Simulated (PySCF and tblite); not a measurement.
Results of a calculation; reference values are marked as such.
System: C6H10FN, numbered as in [F:1][C@H:2]1[CH2:3][NH:4][C:5]12[CH2:6][CH2:7][CH2:8]2.

Motion: pyramidal inversion at N4. GFN2-xTB gives an electronic barrier of 5.2 kcal/mol and a reaction energy of 1.2 kcal/mol.

PBE0/pcSseg-1 + D3(BJ) on GFN2-xTB geometries gives 4.7 kcal/mol and k(298 K) = 1.1×10¹⁰ s⁻¹.

Q: What does PBE0/pcSseg-1 + D3(BJ), IEF-PCM chloroform give on GFN2-xTB geometries?

A: A barrier of 5.6 kcal/mol, 0.9 above the first DFT barrier (from unrounded values), a reaction energy of 1.3 kcal/mol and, with GFN2-xTB thermal terms, ΔG‡(298 K) = 4.6 kcal/mol and k = 2.4×10⁹ s⁻¹ (1 equivalent path).

Programs: tblite and PySCF.

The run behind this (18 atoms in its input) took 2 min of wall time on one thread of Arm Neoverse V2, with a peak memory of 1 GiB. The host was shared, so the time is rough.
